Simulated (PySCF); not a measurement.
Cartesian coordinates in Å; atom numbers follow the order of the lines, from 1:
```xyz
14

Mo    0.109    0.003   -0.218
S     0.133    0.007    2.375
H    -0.794    0.923    2.740
H    -0.665   -1.022    2.745
C     0.143    0.007   -2.195
O     0.156    0.010   -3.344
C     2.157   -0.010   -0.210
O     3.300   -0.019   -0.246
C    -1.931    0.017   -0.262
O    -3.075    0.026   -0.307
C     0.127    2.047   -0.236
O     0.136    3.191   -0.271
C     0.097   -2.040   -0.245
O     0.089   -3.184   -0.284
```

PySCF 2.14.0 with density-fitted response routines calculation with shielding tensors at PBE0/pcSseg-1 (def2-TZVP on Mo) (GIAO) and PBE0-D3(BJ)/def2-SVP structure; no solvent, scalar relativity only through the core potential, fast rotation and ring inversion assumed for equivalent nuclei, a single conformation.

Scale: TMS for $^{13}$C (184.41 ppm) and $^{1}$H (31.27 ppm); $^{33}$S (495.66 ppm) vs CS2; $^{17}$O (334.56 ppm) vs H2O (reference shieldings calculated alike).

| atoms | nucleus | count | δ (ppm) |
| --- | --- | --- | --- |
| H3/H4 | $^{1}$H | 2 | ? |
| O6 | $^{17}$O | 1 | 424.4 |
| O8/O10/O12/O14 | $^{17}$O | 4 | 421.3 |
| S2 | $^{33}$S | 1 | ? |
| C7/C9/C11/C13 | $^{13}$C | 4 | 217.0 |
| C5 | $^{13}$C | 1 | 223.4 |

Complete the table.

## Answers


- H3/H4: 2.00 ppm, hydrogen on a sulfur bonded to Mo
- S2: -201 ppm, sulfur bonded to Mo, 2 H

Mo is described by an effective core potential, so it has no shielding of its own here; spin–orbit effects on the atoms bonded to it, which can be large, are absent, and the values of these neighbours are rough. OH/NH shifts are gas-phase values; hydrogen bonding in solution moves them, usually downfield. Shifts are as computed, not scaled to solution data. Of 1211 compounds with measured shifts, 218 miss one by over three times the rms of a fit or turn the order of signals round; such compounds aren't used in these exercises. Unscaled 17O shifts of doubly bonded oxygen tend to come out too high, by tens of ppm or more. Experimental scales use liquid or dissolved standards, which lie at an offset from isolated H2O (liquid H2O: subtract about 36 ppm).

Time and hardware: the PBE0/pcSseg-1 Mo:def2-TZVP NMR shielding run behind this (14 atoms in its input) took 2.9 min of wall time on one thread of AMD EPYC, with a peak memory of 1.4 GiB. The host was shared with other jobs, which can slow a run.
